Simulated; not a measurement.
Lr, configuration [Rn] 5f14 7s2 7p1. Method: non-relativistic Kohn-Sham, BLYP, spin-unpolarised, spherical densities, point nucleus; relativity is left out, which matters for an element this heavy; computed with a radial shooting solver on a logarithmic mesh with Libxc functionals.

Normalised radial functions P(r) = r R(r), r in bohr:

r,5f
0.001843,0.0000
0.00218,0.0000
0.002559,0.0000
0.003027,0.0000
0.003581,0.0000
0.004236,0.0000
0.004971,0.0000
0.00588,0.0000
0.006956,0.0001
0.008228,0.0001
0.009656,0.0002
0.01142,0.0004
0.01351,0.0007
0.01598,0.0014
0.01876,0.0024
0.02219,0.0044
0.02625,0.0078
0.03105,0.0136
0.03644,0.0227
0.0431,0.0381
0.05099,0.0622
0.06031,0.0987
0.07078,0.1482
0.08372,0.2186
0.09904,0.3079
0.1172,0.4106
0.1375,0.5090
0.1626,0.5910
0.1924,0.6218
0.2276,0.5701
0.2671,0.4235
0.3159,0.1654
0.3737,-0.1729
0.4421,-0.5367
0.5188,-0.8433
0.6137,-1.0623
0.726,-1.1426
0.8588,-1.0917
1.008,-0.9552
1.192,-0.7648
1.41,-0.5666
1.668,-0.3888
1.958,-0.2523
2.316,-0.1475
2.74,-0.0785
3.241,-0.0375
3.803,-0.0166
4.499,-0.0061
5.322,-0.0019
6.295,-0.0005
7.387,-0.0001
8.739,0.0000
10.34,0.0000
12.23,0.0000
14.35,0.0000
16.98,0.0000

5f: eigenvalue -25.869 eV, 1 radial node at r = 0.344 bohr, <r> = 0.922 bohr, 90 % of the charge inside 1.44 bohr.

The run behind this needed 0.15 s (wall time) on one thread (processor not recorded).
